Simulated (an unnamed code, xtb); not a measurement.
PBE against B3LYP (VWN5) for CH9NSi2 (SMILES [SiH3]CN[SiH3]), multiplicity 1. Each level is taken at its own relaxed geometries (xtb for GFN2-xTB; the unnamed code for the rest; where no basis is named, def2-TZVP; DFT functionals carry a dispersion term only where D3 is named).

The structure compared is the lowest at B3LYP (VWN5) among those that both levels reach and that pass the checks made (modes over 15 cm⁻¹, clear bonding, no singlet with degenerate open orbitals and, where defined, T1 under 0.022 for singlets or 0.03 for open shells and <S²> within 0.1 of the pure value). Its geometry at B3LYP (VWN5):

```xyz
13

Si     2.0070     0.8603    -0.1927
C      0.6301    -0.4400    -0.1564
N     -0.6007     0.0908     0.4352
Si    -2.1738    -0.5233     0.0833
H      3.2837     0.2486    -0.6401
H      1.6499     1.9755    -1.1006
H      2.1918     1.4045     1.1776
H      0.9898    -1.3504     0.3455
H      0.4254    -0.7321    -1.1920
H     -0.4620     0.5377     1.3293
H     -2.3998    -0.4552    -1.3815
H     -2.3926    -1.9422     0.4857
H     -3.1490     0.3259     0.8065
```
Charge 0, spin multiplicity 1.

```tsv
quantity	GFN2-xTB	PBE	B3LYP (VWN5)	PBE − B3LYP (VWN5)
lost C–N, N–H, Si–H, Si–H …; formed C–Si, N–H, N–H, N–H … (bonds: 2 C–H, 2 C–Si, 3 H–N, 4 H–Si, 1 N–Si) (C1) above [SiH3]CN[SiH3] (C1) (kcal/mol)	-	13.5	18.1	-4.6
mean C–H bond (Å)	1.096	1.106	1.098	+0.009
mean C–Si bond (Å)	1.906	1.900	1.894	+0.006
mean N–C bond (Å)	1.451	1.465	1.465	0.000
mean N–H bond (Å)	1.008	1.017	1.009	+0.008
mean N–Si bond (Å)	1.717	1.735	1.725	+0.010
mean Si–H bond (Å)	1.465	1.498	1.485	+0.013
highest mode (cm⁻¹)	3448	3494	3574	-79
harmonic zero-point energy (kcal/mol)	56.77	56.96	58.77	-1.81
```

A dash: that level gave no like point that passes the checks.

Energy differences are electronic, without zero-point terms. The ab initio and DFT runs are restricted. Only some starts were tried; other isomers or loose complexes may lie lower. Modes are matched by rank, not by symmetry. 

B3LYP (VWN5) is itself an approximate functional, so these are differences between two approximations. Differences are taken before rounding.
Bonds are judged by distance (1.2 times the sum of covalent radii, 1.32 for bridging hydrogen, 1.5 where pieces are held stiffly; atoms across a flat four-ring of two O, N, S or halogen bridges, and doubly bridged s-block atoms, are not joined).
